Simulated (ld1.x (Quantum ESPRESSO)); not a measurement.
## Logarithmic derivatives: Mg (Z = 12), PAW

| Quantity | Value |
| --- | --- |
| Element | Mg (Z = 12) |
| Generator | ld1.x (Quantum ESPRESSO) 7.5 |
| Type | PAW |
| Functional | LDA (PZ) |
| Relativity | scalar-relativistic |
| Frozen core | [He] |
| Valence charge | 10 |
| Reference configuration | 2s2 2p6 3s2 3p0 |
| Partial waves | 2s (bound): rcut 1.15, rcutus 1.30 bohr; 3s (bound): rcut 1.15, rcutus 1.30 bohr; 2p (bound): rcut 1.05, rcutus 1.15 bohr; 3p (bound, empty): rcut 1.05, rcutus 1.15 bohr; 3d channel at 0.05 Ry: rcut 0.85, rcutus 0.95 bohr |
| Local potential | all-electron potential smoothed inside 0.90 bohr (lloc = -2) |
| Core correction | Bessel-smoothed model core, default radius (core density twice the valence density) |
| Augmentation charge | PSQ, radius 0.70 bohr |

The phase is arctan(r·u′/u) with u = r·R(r), unwrapped; energies in Ry, scanned from -8 to 5 Ry. A pole is an energy at which the radial function vanishes at the test radius. The pseudo phase is shifted by a multiple of π to meet the all-electron one at the reference energy, and phase errors are pseudo minus all-electron; the curves can meet again beyond the range given. Levels narrower than the energy grid can be missing from the lists of poles.

```
channel  radius (bohr)  reference energy (Ry)  poles, all-electron  poles, pseudo  unbroken range about the reference energy with phases within 0.05 rad  phase error 1 Ry above the reference energy (rad)
      s           1.40                  -0.35                -5.19          -5.20                                                              below 3.1                                             -0.001
      p           1.40                  -0.10                -2.77          -2.77                                                        the whole range                                             -0.000
      d           1.40                   0.05                 none           none                                                        the whole range                                             +0.000
```

Phases in the p channel:

| E (Ry) | all-electron | pseudo |
| --- | --- | --- |
| -8.00 | 1.279 | 1.279 |
| -7.52 | 1.264 | 1.264 |
| -7.04 | 1.246 | 1.246 |
| -6.56 | 1.223 | 1.223 |
| -6.08 | 1.192 | 1.192 |
| -5.60 | 1.148 | 1.148 |
| -5.12 | 1.078 | 1.078 |
| -4.64 | 0.942 | 0.942 |
| -4.16 | 0.566 | 0.566 |
| -3.68 | -0.647 | -0.647 |
| -3.20 | -1.373 | -1.373 |
| -2.72 | -1.587 | -1.587 |
| -2.24 | -1.687 | -1.687 |
| -1.76 | -1.750 | -1.750 |
| -1.28 | -1.799 | -1.798 |
| -0.80 | -1.841 | -1.841 |
| -0.32 | -1.881 | -1.881 |
| 0.16 | -1.923 | -1.923 |
| 0.64 | -1.969 | -1.969 |
| 1.12 | -2.023 | -2.023 |
| 1.60 | -2.087 | -2.087 |
| 2.08 | -2.169 | -2.169 |
| 2.56 | -2.276 | -2.276 |
| 3.04 | -2.421 | -2.421 |
| 3.52 | -2.623 | -2.622 |
| 4.00 | -2.895 | -2.893 |
| 4.48 | -3.226 | -3.223 |
| 4.96 | -3.559 | -3.555 |

Timing: the calculation behind this took 1.6 s on one thread (processor not recorded).
